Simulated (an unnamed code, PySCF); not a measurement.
C₅H₁₆GeSi, singlet, geometry from GFN2-xTB, with bond 13-3 at 2.4 times its length. Base run: CASSCF(4,5)/STO-3G (PySCF).

Input for PySCF:
```python
from pyscf import gto, scf, mcscf
import numpy

mol = gto.Mole()
mol.atom = '''
    Si    1.51666407   -0.17728054   -0.56475567
    C     2.33540448    1.54130800   -0.53706282
    C     2.43963123   -1.32358570    0.64308556
    Ge   -0.77659414   -0.00929203    0.04621118
    C    -1.81893724    1.07096718   -1.26232689
    C    -1.65718593   -1.79325011    0.13575398
    C    -1.05378453    0.84544734    1.82650259
    H     1.65702183   -0.73271537   -1.92538709
    H     3.38183692    1.49126948   -0.82125854
    H     2.28313217    1.98400269    0.45390783
    H     1.83783624    2.21797375   -1.22549693
    H     2.00985948   -2.32092037    0.63492186
    H     4.96128157   -1.54134274    0.02559765
    H     2.38016750   -0.94866602    1.66131130
    H    -1.44898383    2.09120343   -1.31152631
    H    -2.86808543    1.10867981   -0.98115101
    H    -1.75399073    0.64402835   -2.25905636
    H    -2.71151260   -1.69027565    0.37857769
    H    -1.19844432   -2.41930554    0.89583904
    H    -1.58131726   -2.31280576   -0.81522407
    H    -2.11256559    0.89921295    2.06539263
    H    -0.56220324    0.28018746    2.61343571
    H    -0.65612233    1.85640053    1.84202281
'''
mol.basis = 'sto-3g'
mol.verbose = 4
mol.build()

mf = scf.RHF(mol)
mf.kernel()
mc = mcscf.CASSCF(mf, 5, 4)
mc.fix_spin_(ss=0.0)
mc.kernel()
occ = numpy.linalg.eigvalsh(mc.fcisolver.make_rdm1(mc.ci, mc.ncas, mc.nelecas))[::-1]
ss = mc.fcisolver.spin_square(mc.ci, mc.ncas, mc.nelecas)[0]
print('natural occupations', occ.round(4), ' <S^2>', round(ss, 4))
```

Programs used: unnamed code, PySCF; a row that names a program was run with it.

The base run was repeated with changes; each row names its change, and settings that it needs were set with it.

```
change                                            ΔE vs base (mEh)                           natural occupations  <S^2> of the state
------------------------------------------------  ----------------  --------------------------------------------  ------------------
base                                                         0.000                      1.98 1.31 0.69 0.02 0.00                0.00
correction = SC-NEVPT2                                      -319.6                      1.98 1.31 0.69 0.02 0.00                0.00
fix_spin_ = off                                              0.000                      1.98 1.31 0.69 0.02 0.00                0.00
state_average = 2 states                                       [?]                                             -                   -
active space = 2 electrons, 2 orbitals                         [?]                                           [?]                0.00
orbitals = fixed (CASCI)                                    13.172                      1.99 1.32 0.68 0.01 0.00                0.00
active space = 10 electrons, 9 orbitals                    -27.937  2.00 1.99 1.98 1.97 1.31 0.69 0.03 0.02 0.02                0.00
code = unnamed                                                  [?]                                             -                   -
conv_tol = 1e-5                                              0.044                      1.98 1.31 0.69 0.02 0.00                0.00
orbitals = fixed (CASCI); correction = SC-NEVPT2            -318.8                      1.99 1.32 0.68 0.01 0.00                0.00
active space = 8 electrons, 6 orbitals                       0.186                 2.00 2.00 1.98 1.31 0.69 0.02                0.00
```

Some entries are withheld; supply them.


- state_average = 2 states, ΔE vs base (mEh): -2.812
- active space = 2 electrons, 2 orbitals, ΔE vs base (mEh): 8.931
- active space = 2 electrons, 2 orbitals, natural occupations: 1.31 0.69
- code = unnamed, ΔE vs base (mEh): -6.864

Active orbitals are taken around the Fermi level unless the row says otherwise; CASSCF can end in different local minima, and two programs can end on different orbitals. State-averaged rows give the lowest state. Here the base run is not the lowest CASSCF(4,5) solution: averaging cannot bring the lowest state below its fully optimised state-specific energy. The negative ΔE of the state-averaged and unnamed-code rows therefore point to different active orbitals, not to a gain from averaging or from the program.
